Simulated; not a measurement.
Isolated molecules relaxed with PBE0-D4/def2-TZVP; ΔE leaves out vibrations. CBS: MP2 limit from def2 TZ/QZ plus the TZ coupled-cluster correction, frozen cores. Functionals use def2-TZVPP. One conformer a species, not always the lowest.

`C[NH][Al]([CH3])[F]` + `BBC` → `C[BH][Al]([CH3])[F]` + `BNC`  (redistribution)

Q: Is it downhill or uphill in electronic energy at CCSD(T)/CBS, and by how much? (Best estimate.)

A: The calculation gave: Downhill: ΔE = -36.8 kJ/mol.

Q: What do these levels give: B97M-V, BHLYP-D4, PBE, BLYP, LC-ωPBE, MP2/CBS(def2)? (Estimate.)

A: The calculation gave: B97M-V -23.2, BHLYP-D4 -32.4, PBE -44.9, BLYP -39.1, LC-ωPBE -38.6, MP2/CBS(def2) -34.0 kJ/mol.

Q: What do rigid-rotor, harmonic-oscillator terms from PBE0-D4/def2-TZVP frequencies (298.15 K, 1 bar) make of the CCSD(T)/CBS value? (An estimate is asked.)

A: the program gave: ΔZPE = +6.6 kJ/mol, ΔH = -31.1 kJ/mol, ΔS = 1 J/(mol·K), ΔG = -31.5 kJ/mol. Modes under 50 cm⁻¹ make the entropy rough.

Largest T1 diagnostic among the species: 0.012.

At CCSD(T), def2-SVP lies −20.0 kJ/mol from the extrapolated value and def2-TZVPP −1.9 kJ/mol. From BLYP to BHLYP (50 % exact exchange), in def2-TZVPP and without D4, ΔE moves by +5.2 kJ/mol.

Wall times of runs on species here (9 to 12 atoms): BHLYP-D4/def2-TZVPP single point (4 runs), 0.85 to 4.1 s each; PBE0-D4/def2-TZVP vibrational analysis (4 runs), 28 s to 2.5 min each. They ran on 2 to 4 threads of various AMD EPYC and Arm Neoverse processors. The hosts were shared, and the program was a development build.
